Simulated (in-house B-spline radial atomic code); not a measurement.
## Neutral thorium: [Rn] (6d3/2)1 7s2 8s1 (an excited or competing configuration)

All numbers are computed (Dirac-Hartree-Fock, average of the jj configuration; Fermi nucleus of rms radius 5.7848 fm) with a B-spline radial code for spherical atoms, not measured.

Effective charges: Z_r = [3n² - l(l+1)]/(2<r>) from the radius, Z_e = n√(-2ε) from the energy, and Slater's rules. Values are occupation-weighted means over j. An effective charge above Z reflects the relativistic contraction of the inner shells.

| shell | electrons | ε (eV) | <r> (bohr) | Z_r | Z_e | Slater |
| --- | --- | --- | --- | --- | --- | --- |
| 1s | 2 | -110440 | 0.0141 | 106.35 | 90.10 | 89.70 |
| 2s | 2 | -20646 | 0.05845 | 102.66 | 77.91 | 85.85 |
| 2p | 6 | -17575 | 0.05414 | 92.36 | 71.88 | 85.85 |
| 3s | 2 | -5259.3 | 0.1519 | 88.86 | 58.98 | 78.75 |
| 3p | 6 | -4375.8 | 0.1549 | 80.68 | 53.80 | 78.75 |
| 3d | 10 | -3453.2 | 0.1423 | 73.78 | 47.79 | 68.85 |
| 4s | 2 | -1370.3 | 0.3313 | 72.44 | 40.14 | 62.25 |
| 4p | 6 | -1072.8 | 0.3534 | 65.08 | 35.52 | 62.25 |
| 4d | 10 | -724.77 | 0.3696 | 56.82 | 29.19 | 50.85 |
| 4f | 14 | -367.2 | 0.37 | 48.65 | 20.78 | 39.45 |
| 5s | 2 | -319.24 | 0.7021 | 53.41 | 24.22 | 32.35 |
| 5p | 6 | -224.52 | 0.783 | 46.62 | 20.31 | 32.35 |
| 5d | 10 | -108.47 | 0.9304 | 37.08 | 14.12 | 18.85 |
| 6s | 2 | -60.665 | 1.553 | 34.78 | 12.67 | 12.25 |
| 6p | 6 | -34.261 | 1.862 | 28.47 | 9.52 | 12.25 |
| 6d | 1 | -10.144 | 2.794 | 18.26 | 5.18 | 4.00 |
| 7s | 2 | -8.7273 | 3.894 | 18.88 | 5.61 | 4.00 |
| 8s | 1 | -1.9912 | 10.72 | 8.95 | 3.06 | 1.30 |

The least bound orbital is 8s1/2 at -1.991 eV, and it is also the most diffuse (<r> = 10.72 bohr). The part-filled 6d shell lies below the filled 7s shell in orbital energy.

For the 1s electron the small component carries 12.1 % of the norm, the zero-frequency Breit interaction raises the level by 473.1 eV, self-energy by 320.4 eV, and vacuum polarisation lowers it by 77.33 eV.

The run behind this took 3.3 s of wall time on one thread (processor not recorded).
